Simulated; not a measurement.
Reaction (formal exchange of groups at the Se–Si bond): `C[SiH](N)[SeH]` + `C[O][GeH2][CH3]` → `C[O][GeH]([CH3])[SeH]` + `C[SiH2]N`

Isolated molecules relaxed with PBE0-D4/def2-TZVP; ΔE leaves out vibrations. CCSD(T)/CBS is the MP2 limit (def2-TZVPP, def2-QZVPP) plus CCSD(T) − MP2 in def2-TZVPP, frozen cores. DFT in def2-TZVPP. B3LYP here is the variant with VWN-RPA as its local correlation; programs differ in this. For Ge, Se outer-core shells are correlated without core-valence functions, which leaves a few kJ/mol of doubt a bond. Scalar relativity is left out up to krypton. Each species was taken in one conformer, which may not be the lowest.

(1) Is it downhill or uphill in electronic energy at CCSD(T)/CBS, and by how much? (Estimate.)

(2) What do these levels give: PBE-D4, r2SCAN-D4, B3LYP-D4, B2PLYP, SCS-MP2/def2-TZVPP, MP2/def2-QZVPP? (Estimate.)

Largest T1 diagnostic among the species: 0.011.

Answers

(1) The program gave: Uphill: ΔE = +1.1 kcal/mol.

(2) Computed: PBE-D4 0.6, r2SCAN-D4 0.9, B3LYP-D4 0.2, B2PLYP 0.4, SCS-MP2/def2-TZVPP 0.1, MP2/def2-QZVPP 0.8 kcal/mol.

Wall times of runs on species here: PBE0-D4/def2-TZVP vibrational analysis (2 runs), 90 to 96 s each. They ran on 2 to 4 threads of Intel Xeon 6975P-C (where recorded). Some shared hosts; development build.
